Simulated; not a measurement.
Neutral beryllium, configuration [He] 2s2. All-electron calculation, Dirac Kohn-Sham, PBE, spin-unpolarised, spherical densities, point nucleus. Program: a radial shooting solver on a logarithmic mesh with Libxc functionals.

Unscreened Slater integrals over Kohn-Sham orbitals (hartree). Large and small components are both included. Empty in this configuration: 2p1/2.

integral,value
"F0(2s1/2,2s1/2)",0.34930
"F0(2s1/2,1s1/2)",0.49312
"G0(2s1/2,1s1/2)",0.030586
"F0(2s1/2,2p1/2)",0.31462
"G1(2s1/2,2p1/2)",0.19378
"F0(1s1/2,1s1/2)",2.2498
"F0(1s1/2,2p1/2)",0.41655
"G1(1s1/2,2p1/2)",0.025286
"F0(2p1/2,2p1/2)",0.28716

Time and hardware: the run behind this took 0.04 s of wall time on one thread of Arm Neoverse V2. The host was shared with other jobs.
